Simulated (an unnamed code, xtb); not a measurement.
**Two isomers of GeH4SSb−**

Structure a is `[SH][SbH][GeH2-]`, a singlet and structure b is `[S-][SbH][GeH3]`, a singlet. Both are isolated ions in the gas phase, relaxed with B3LYP-D3(BJ)/def2-SVPD; the shapes shown needn't be the lowest conformers.

a (Å):

```xyz
7

Ge    0.3541   -0.1385   -1.3064
S     1.6306   -0.6034    2.4070
Sb   -0.3070    0.5829    1.2480
H     2.0109   -1.3165    1.3181
H    -1.4179   -0.7401    1.4543
H     0.7344    1.3872   -1.6708
H    -1.1962    0.0750   -1.7133
```

b (Å):

```xyz
7

Ge    0.0737    0.1451    1.2389
S     0.4027   -2.3460   -1.7490
Sb   -1.1628   -0.7266   -0.9860
H    -0.0015   -0.9054    2.3873
H    -0.5900    0.7487   -1.7584
H    -0.5319    1.4451    1.8742
H     1.5883    0.4478    1.0623
```

Energies in hartree; the thermal terms are from B3LYP-D3(BJ)/def2-SVPD harmonic frequencies (ideal gas, rigid rotor, one conformer each, 298.15 K, 1 atm) and include the zero-point energy:

```
                                a            b
E, CCSD(T)/def2-SVPD  −2714.720546  −2714.729507
    E, MP2/def2-SVPD  −2714.659783  −2714.672405
  E, MP2/def2-TZVPPD  −2715.352856  −2715.365498
   zero-point energy      0.028707      0.029587
        H(298 K) − E      0.036517      0.037008
        G(298 K) − E     −0.004830     −0.003584
```

Task: Correct the CCSD(T) difference for the basis set by the MP2 change, then work out ΔE, ΔE₀, ΔH and ΔG for a → b in kJ/mol (1 Eh = 2625.50 kJ/mol) and the equilibrium ratio [b]/[a].

Result: 1. Differences b − a: CCSD(T) −0.008961, MP2 in the small set −0.012622, MP2 in the large set −0.012642 Eh.
2. ΔE = −0.008961 + (−0.012642 − (−0.012622)) = −0.008981 Eh = −23.58 kJ/mol.
3. ΔE₀ = ΔE + ΔZPE = −0.008981 + (+0.000880) Eh = −21.27 kJ/mol.
4. ΔH = ΔE + (+0.000491) Eh = −22.29 kJ/mol.
5. ΔG = ΔE + (+0.001246) Eh = −20.31 kJ/mol, so ΔS = (ΔH − ΔG)/T = −6.6 J/(mol K).
6. kT = 0.9442 mEh, so K = [b]/[a] = exp(−ΔG/kT) = exp(+8.19) ≈ 3.6 × 10^3.

Structure b is favoured at this temperature. An error of 4 kJ/mol in ΔG would change K by a factor of 5. HF/STO-3G gave ΔE the other sign. Mirror images and further conformers aren't counted.

As drawn, b has 1 Ge–H in place of 1 S–H.

Other levels gave ΔE = −15.9 (GFN2-xTB); +20.3 (HF/STO-3G, GFN2-xTB geometries); −3.4 (r2SCAN-D4/def2-SVPD, GFN2-xTB geometries); −15.2 (B3LYP-D3(BJ)/def2-SVPD); −37.7 (HF/def2-SVPD); −33.1 (MP2/def2-SVPD); −23.5 (CCSD(T)/def2-SVPD) kJ/mol. The correlated steps freeze 18 core orbitals; the filled d shell of Ge and Sb is correlated, in a basis made for valence electrons. Atoms past krypton carry core potentials in the def2 sets, without spin–orbit terms. Programs: unnamed code, xtb 6.7.1.

Wall time of the runs with 7 atoms in the input: unnamed code (12 runs), 0.5 s to 2.5 min each. They ran on 2 threads of Arm Neoverse V1. The times give a sense of scale. The hosts were shared, and the unnamed code was a development build.
